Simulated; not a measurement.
Calculated with an electronic-structure code (gas phase, PBE0-D4/def2-TZVP geometries, no zero-point term in ΔE). CCSD(T)/CBS is the MP2 limit (def2-TZVPP, def2-QZVPP) plus CCSD(T) − MP2 in def2-TZVPP, frozen cores. This one scheme is used for every species. Functionals use def2-TZVPP. Scalar relativity is left out up to krypton. Each species was taken in one conformer, which may not be the lowest.

Reaction (formal hydrolysis of a Zn–O bond): `B[O][Zn][SiH3]` + H₂O → `[OH][Zn][SiH3]` + `BO`

| level | ΔE (kcal/mol) |
| --- | --- |
| CAM-B3LYP-D4 | 1.5 |
| PBE0 | 1.4 |
| r2SCANh | 1.5 |
| MP2/def2-SVP | 6.5 |
| SCS-MP2/def2-TZVPP | 2.5 |
| MP2/def2-QZVPP | 2.3 |
| HF/CBS(def2) | 3.7 |
| MP2/CBS(def2) | 2.2 |

(1) What does CCSD(T)/CBS give? (Best estimate.)

Largest T1 diagnostic among the species: 0.016.

## Answers

(1) Computed: +2.5 kcal/mol. The listed levels differ from it by -1.0, -1.1, -1.0, 4.0, 0.0, -0.2, 1.2, -0.3 kcal/mol.

Leaving LDA and LC-ωPBE aside and taking each functional with its dispersion term where it has one, the values, not all of them listed here, spread over 2.1 kcal/mol, from PBE-D4 to BHLYP-D4. From PBE to PBE0 (25 % exact exchange), in def2-TZVPP and without D4, ΔE moves by +1.2 kcal/mol.

CCSD(T)/CBS has its own doubt, a few kJ/mol, so smaller differences from it don't rank the levels.

Wall times of runs on species here (3 to 9 atoms): CCSD(T)/def2-SVP single point (2 runs), 0.15 to 0.3 s each on 2 threads; PBE0-D4/def2-TZVP vibrational analysis (4 runs), 0.8 s to 2.5 min each on 2 to 4 threads. They ran on AMD EPYC 7R13 or AMD EPYC 7R43 (where recorded). Some hosts were shared, and the program was a development build.
